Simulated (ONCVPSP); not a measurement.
francium: one change to an ONCV potential, before and after

```
Element                 : Fr (Z = 87)
Generator               : ONCVPSP 4.0.1
Type                    : optimised norm-conserving Vanderbilt (ONCV)
Functional              : LDA (Perdew-Wang 92)
Relativity              : scalar-relativistic
Frozen core             : [Xe] 4f14 5d10
Valence charge          : 9
Reference configuration : 6s2 6p6 7s1
Partial waves           : 6s+7s: rc 2.90 bohr, ncon 4, nbas 8, qcut 5.3 1/bohr, 2 projectors; 6p: rc 3.25 bohr, ncon 4, nbas 7, qcut 3.4 1/bohr, 2 projectors, debl 0.9 Ha; d scattering state at 0.12 Ha: rc 2.50 bohr, ncon 3, nbas 6, qcut 4.5 1/bohr, 1 projector
Local potential         : polynomial inside 1.95 bohr (lpopt 5, dvloc0 4 Ha)
Core correction         : Teter function, fcfact 4.75, rcfact 1.1
```

Change: p: qcut 5.2.

Cutoffs: the cutoffs (Ha) at which the residual kinetic energy of the hardest occupied pseudo-wave falls to 1 and 0.1 mHa per electron; they do not see the model core or the augmentation charge, which bear on the density cutoff. Errors are all-electron minus pseudo energies relative to the spin-unpolarised reference configuration.

Task: Predict the effect on cutoff, ghosts and configuration errors.

Result: The potential gets neither clearly harder nor softer (7.5 Ha and 9.2 Ha → 7.5 Ha and 9.2 Ha); the s channel sets the loose cutoff, while the largest relative change is in p, which becomes harder; of the 4 tests that both files solve, the error grows in 1 and shrinks in 0 by more than 15 % and 0.3 meV (median size 0.2 → 0.2 meV); neither file shows a bound ghost.

```tsv
quantity	base	changed
cutoff, loose	7.5 Ha	7.5 Ha
cutoff, tight	9.2 Ha	9.2 Ha
loose cutoff by channel	s 7.5 Ha, p 3.2 Ha	s 7.5 Ha, p 5.7 Ha
bound ghosts	none	none
GHOST(+) flags under 300 eV	s at 134.8 eV	s at 134.8 eV
error for 6s2 6p6 7s0, meV [ΔE 4.19 eV]	-0.2	-0.2
error for 6s2 6p6 7s0.5, meV [ΔE 1.63 eV]	-0.1	-0.1
error for 6s2 6p6 7s0 7p1, meV [ΔE 1.73 eV]	+0.2	+0.2
error for 6s1 6p6 7s1, meV [ΔE 33.59 eV]	-55	-82
s: phases at 2.95 bohr within 0.05 rad from the reference energy up to (Ha; the scan ends near 5)	3.0	3.0
p: phases at 3.31 bohr within 0.05 rad from the reference energy up to (Ha; the scan ends near 5)	2.8	3.1
d: phases at 2.54 bohr within 0.05 rad from the reference energy up to (Ha; the scan ends near 5)	1.6	1.6
rms error of d²Exc/dni dnj with the model core, mHa	2.67	2.61
```

Time and hardware: of two timed runs behind this, the shorter needed 4.7 s of wall time and the longer 4.8 s, on one thread (processor not recorded).
